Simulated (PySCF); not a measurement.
F₂OTa (SMILES [O]=[Ta+]([F])[F]), charge +1, singlet, geometry from GFN2-xTB (such geometries of metal compounds can be far from the true shape) (the multiplicity is a formal guess) (core potentials on Ta), with bond 3-1 at 2.0 times its length. The run is restricted (RHF), which keeps all electrons paired even in the stretched bond; no broken-symmetry solution was tried, so the gap, orbital energies and charges belong to this closed-shell state, which need not be the lowest.

PySCF was given this input:
```python
from pyscf import gto, scf

mol = gto.M(
    atom='''
Ta    0.111238    0.174881    0.068895
O     1.320454   -0.965334   -0.491876
F    -2.035461   -1.868457    2.440873
F    -1.113889    0.286381   -1.376473
''',
    basis='def2-sv(p)',
    ecp={'Ta': 'def2-sv(p)'},
    charge=1,
    spin=0,
    verbose=4,
)

mf = scf.RHF(mol)
mf.kernel()
```

Q: What is the computed HOMO-LUMO gap (HF/def2-SV(P) (PySCF))?

A: 5.09 eV

Q: Estimate the nuclear repulsion energy that HF/def2-SV(P) returns for this input.

A: 111.4980 Eh

Q: Predict the number of basis functions from HF/def2-SV(P).

A: 67

Q: What HOMO energy does HF/def2-SV(P) give?

A: -15.07 eV

Q: What is the computed Mulliken (on the basis functions themselves) charges in atom order (HF/def2-SV(P))?

A: Ta1 2.13, O2 -0.42, F3 -0.25, F4 -0.45
